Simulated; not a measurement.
`COB[SiH3]` + `N=C(O)F` → `N=C(F)O[SiH3]` + `BOC`  (cleavage of the Si–B bond)

Isolated molecules relaxed with PBE0-D4/def2-TZVP; ΔE leaves out vibrations. CCSD(T)/CBS adds triple-zeta CCSD(T) − MP2 to the extrapolated MP2 energy (def2 sets, frozen cores). Functionals use def2-TZVPP. B3LYP here is the variant with VWN-RPA as its local correlation; programs differ in this. One conformer a species, not always the lowest.

| level | ΔE (kJ/mol) | difference from CCSD(T)/CBS |
| --- | --- | --- |
| B97M-V | -76.1 | 9.7 |
| B3LYP-D4 | -84.3 | 1.5 |
| r2SCAN0-D4 | -80.5 | 5.3 |
| PBE-QIDH | -80.2 | 5.6 |
| BLYP | -77.0 | 8.8 |
| r2SCANh | -78.6 | 7.2 |
| r2SCAN0 | -80.3 | 5.5 |
| RPA@PBE/def2-TZVPP | -84.1 | 1.7 |
| CCSD(T)/def2-TZVPP | -83.7 | 2.1 |
| SCS-MP2/def2-QZVPP | -95.9 | -10.1 |
| CCSD(T)/CBS | -85.8 | 0 |

Largest T1 diagnostic among the species: 0.014.

Leaving LDA and LC-ωPBE aside and taking each functional with its dispersion term where it has one, the values, not all of them listed here, spread over 30.9 kJ/mol, from BHLYP-D4 to PBE-D4. From PBE to PBE0 (25 % exact exchange), in def2-TZVPP and without D4, ΔE moves by −6.7 kJ/mol. In def2-TZVPP, CCSD(T) changes the Hartree–Fock value by +18.2 kJ/mol (the triples alone add +1.9 kJ/mol) and MP2 changes it by +10.1 kJ/mol.

CCSD(T)/CBS has its own doubt, a few kJ/mol and more with outer-core shells, so smaller differences from it don't rank the levels.

Wall-clock times of runs on species here (6 to 11 atoms): LC-wPBE/def2-TZVPP single point (4 runs), 0.95 to 6 s each; PBE0-D4/def2-TZVPP single point (4 runs), 1 to 7.5 s each; MP2/def2-QZVPP single point (4 runs), 5 to 57 s each; CCSD(T)/def2-TZVPP single point (4 runs), 11 s to 3.2 min each. They ran on 2 to 4 threads of various Arm Neoverse and Intel Xeon processors. The hosts were shared, so the times are rough. The program was a development build.
